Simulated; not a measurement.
A set of 12 reactions (substitution), with CCSD(T)/CBS values in kJ/mol:

| reaction | ΔE |
| --- | --- |
| `NC#CC[SiH3]` + CH₃OH → `COC#CN` + `C[SiH3]` | 69.0 |
| `CC(C)CC(=O)CC(C)C` + `NB(O)F` → `CC(C)OB(N)F` + `CC(=O)CC(C)C` | 25.8 |
| `CC1=CC(C)=[O+][B-](C)(C)O1` + `OB(O)Cl` → `CC1=CC(C)=[O+][B-](O)(Cl)O1` + `CB(C)O` | 16.0 |
| `[SiH3]B[CH2][GaH2]` + `[SiH3]S` → `[SiH3]BCS[SiH3]` + `[GaH3]` | 93.2 |
| `CO[CH2][GeH3]` + H–F → `COCF` + GeH₄ | 25.2 |
| `CCC1=CCCCC1` + HBr → `CBr` + `CC1=CCCCC1` | 14.0 |
| `CC(=S)C(=N)F` + H–F → `N=C(F)F` + `CC=S` | 47.7 |
| `C=C[SiH2]N[SiH3]` + `C[SiH2]O` → `C=CO[SiH2]C` + `[SiH3]N[SiH3]` | 69.6 |
| `CC(C)[O][Ge][Cl]` + `[OH][GaH][Cl]` → `CC(C)[O][GaH][Cl]` + `[OH][Ge][Cl]` | 0.0 |
| `C#[C][GeH2][GaH2]` + `CNCN` → `C#CN(C)CN` + `[GaH2][GeH3]` | 55.6 |
| `CC1=CC(C)=[O+][Al-]([Cl])([Cl])[O]1` + `[OH][Sn][Cl]` → `CC1=CC(C)=[O+][Sn-]([Cl])[O]1` + `[OH][Al]([Cl])[Cl]` | 54.0 |
| `C#[C][GeH]([C]#C)[C]#C` + `C=CC(=O)O` → `C#COC(=O)C=C` + `C#[C][GeH2][C]#C` | 137.5 |

Calculated with an electronic-structure code (gas phase, PBE0-D4/def2-TZVP geometries, no zero-point term in ΔE). CBS: MP2 limit from def2 TZ/QZ plus the TZ coupled-cluster correction, frozen cores. This one scheme is used for every species. DFT in def2-TZVPP. B3LYP here is the variant with VWN-RPA as its local correlation; programs differ in this. Elements past krypton have def2 core potentials. For Br, Ga, Ge, Sn outer-core shells are correlated without core-valence functions, which leaves a few kJ/mol of doubt a bond. Scalar relativity is left out up to krypton. Each species was taken in one conformer, which may not be the lowest.

Give the mean, mean absolute and largest difference (level minus CCSD(T)/CBS, kJ/mol) for: PBE-D4, r2SCAN-D4, B3LYP-D4, ωB97X-V, B2PLYP, r2SCAN, PBE0, B3LYP, MP2/def2-TZVPP, SCS-MP2/def2-TZVPP, CCSD/def2-TZVPP, CCSD(T)/def2-TZVPP, HF/def2-QZVPP, CCSD/CBS(def2). (Best estimate.)

Computed: 
| level | mean | mean absolute | largest |
| --- | --- | --- | --- |
| PBE-D4 | -9.2 | 9.7 | -25.1 |
| r2SCAN-D4 | -8.4 | 9.6 | -19.1 |
| B3LYP-D4 | -9.0 | 9.8 | -17.8 |
| ωB97X-V | -8.9 | 9.8 | -20.2 |
| B2PLYP | -6.6 | 7.5 | -15.9 |
| r2SCAN | -9.0 | 10.2 | -20.4 |
| PBE0 | -8.6 | 9.9 | -20.3 |
| B3LYP | -11.7 | 12.9 | -25.7 |
| MP2/def2-TZVPP | 2.8 | 3.1 | 7.3 |
| SCS-MP2/def2-TZVPP | -0.4 | 2.7 | 5.1 |
| CCSD/def2-TZVPP | -1.9 | 3.6 | -12.0 |
| CCSD(T)/def2-TZVPP | -1.2 | 2.5 | -6.6 |
| HF/def2-QZVPP | -12.3 | 15.1 | -41.8 |
| CCSD/CBS(def2) | -0.8 | 1.6 | -5.3 |

The largest T1 diagnostic in the set is 0.017, for `CC1=CC(C)=[O+][Sn-]([Cl])[O]1` (customary mark 0.02).

CCSD(T)/CBS is a level of theory with its own doubt, and the functionals carry their triple-zeta basis error, so these figures describe this set and don't rank the functionals.

Wall times of runs on species here (2 to 28 atoms): PBE-D4/def2-TZVPP single point (47 runs), 0.2 to 25 s each on 2 to 5 threads, plus one NVIDIA H100 GPU for 12 of the runs; r2SCAN-D4/def2-TZVPP single point (47 runs), 0.5 to 28 s each on 2 to 5 threads, plus one NVIDIA H100 GPU for 12 of the runs; CCSD(T)/def2-QZVPP single point (9 runs), 0.75 to 87 s each on 2 to 4 threads, plus one NVIDIA H100 GPU for 3 of the runs; PBE0-D4/def2-TZVP vibrational analysis (33 runs), 1.2 s to 5.1 min each on 2 to 4 threads, plus one NVIDIA H100 GPU for one of the runs. They ran on various AMD EPYC, Arm Neoverse and Intel Xeon processors (where recorded). Some hosts and some GPUs were shared with other jobs. The program was a development build.
